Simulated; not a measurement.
`C[SiH](S)CS` + `C#CO[SiH3]` → `C[SiH](S)O[SiH3]` + `C#CCS`  (formal exchange of groups at the Si–C bond)

Isolated molecules relaxed with PBE0-D4/def2-TZVP; ΔE leaves out vibrations. CBS: MP2 limit from def2 TZ/QZ plus the TZ coupled-cluster correction, frozen cores. DFT in def2-TZVPP. One conformer a species, not always the lowest.

CCSD(T)/CBS gives -44.8 kcal/mol.

Another level gave -42.5 kcal/mol. Which?
A. PBE-D4/def2-TZVPP
B. CCSD(T)/def2-TZVPP
C. PBE0-D4/def2-TZVPP
D. ωB97X-V/def2-TZVPP

D. ωB97X-V -42.5, CCSD(T)/def2-TZVPP -44.3, PBE0-D4 -40.6, PBE-D4 -38.7 kcal/mol.

Largest T1 diagnostic among the species: 0.013.

From PBE to PBE0 (25 % exact exchange), in def2-TZVPP and without D4, ΔE moves by −1.8 kcal/mol. In def2-TZVPP, CCSD(T) changes the Hartree–Fock value by +3.4 kcal/mol (the triples alone add +0.8 kcal/mol) and MP2 changes it by +2.5 kcal/mol.

CCSD(T)/CBS has its own doubt, a few kJ/mol and more with outer-core shells, so smaller differences from it don't rank the levels.

Wall times of runs on species here: CCSD(T)/def2-TZVPP single point (4 runs), 13 s to 6.6 min each. They ran on 2 to 4 threads of various AMD EPYC and Arm Neoverse processors, plus one NVIDIA H100 GPU for one of the runs. Shared hosts and GPUs; development build.
